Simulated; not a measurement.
Reactions of `CN=C(O)F`.

Isolated molecules relaxed with PBE0-D4/def2-TZVP; ΔE leaves out vibrations. CCSD(T)/CBS adds triple-zeta CCSD(T) − MP2 to the extrapolated MP2 energy (def2 sets, frozen cores). This one scheme is used for every species. Double bonds are as drawn, so ΔE can hold a change between cis and trans. For Se outer-core shells are correlated without core-valence functions, which leaves a few kJ/mol of doubt a bond. Scalar relativity is left out up to krypton. One conformer a species, not always the lowest.

(1) Order these by ΔE at CCSD(T)/CBS, lowest first. (Estimate.)
A. `C/N=C(/O)F` + `NC=[Se]` → `CNC=[Se]` + `N=C(O)F`
B. `C/N=C(/O)F` + `C=N` → `C=N/C(O)=N\C` + H–F
C. `C/N=C(/O)F` + HCl → `C/N=C(/F)Cl` + H₂O

Largest T1 diagnostic: 0.017, for `NC=[Se]`.

Answers

(1) B (-0.33 eV), A (-0.17 eV), C (+0.32 eV).

Wall-clock times of runs on species here: PBE0-D4/def2-TZVP vibrational analysis (8 runs), 0.8 s to 3 min each. They ran on 2 to 4 threads of Arm Neoverse V1 or Arm Neoverse V2 (where recorded). Some shared hosts; development build.
